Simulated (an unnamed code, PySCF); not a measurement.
Se(F)(SMe) (CH3FSSe), SMILES CS[Se]F. Atoms are numbered in the order given.

```xyz
7

Se     0.0087     0.5005     0.7194
F     -1.7672     0.7507     0.4395
S      0.5010    -1.2095    -0.4929
C      0.8220    -0.5281    -2.1691
H     -0.1108    -0.1125    -2.5928
H      1.1613    -1.3829    -2.7884
H      1.6119     0.2449    -2.1324
```

The structure is a stationary point at PBE-D3(BJ)/def2-SVP. Other conformers were not sampled.

Vertical ionisation energy (IE) and electron affinity (EA) in eV. Rows of orbital energies are one-electron estimates. Where ΔSCF, EOM or ADC give a negative EA the extra electron is unbound and the value depends on the basis.

```json
[
 {"level": "−ε(HOMO), −ε(LUMO), CAM-B3LYP/def2-TZVP (PySCF)", "IE": "8.36", "EA": "0.82"},
 {"level": "−ε(HOMO), −ε(LUMO), PBE/def2-TZVP (PySCF)", "IE": "5.73", "EA": "2.83"},
 {"level": "ΔSCF, PBE0/def2-SVPD (unnamed code), final states of multiplicity 2 and 2", "IE": "9.29", "EA": "0.24"},
 {"level": "ΔSCF, PBE/def2-SVPD (unnamed code), final states of multiplicity 2 and 2", "IE": "9.03", "EA": "0.22"}
]
```

**Question.** What vertical singlet–triplet gap does ΔSCF give with PBE0/def2-SVPD (unnamed code) and with PBE/def2-SVPD (unnamed code)? (Estimate from the structure and the level; the computed values follow.)

**Answer.** 2.58 and 2.55 eV (triplet above singlet where positive).
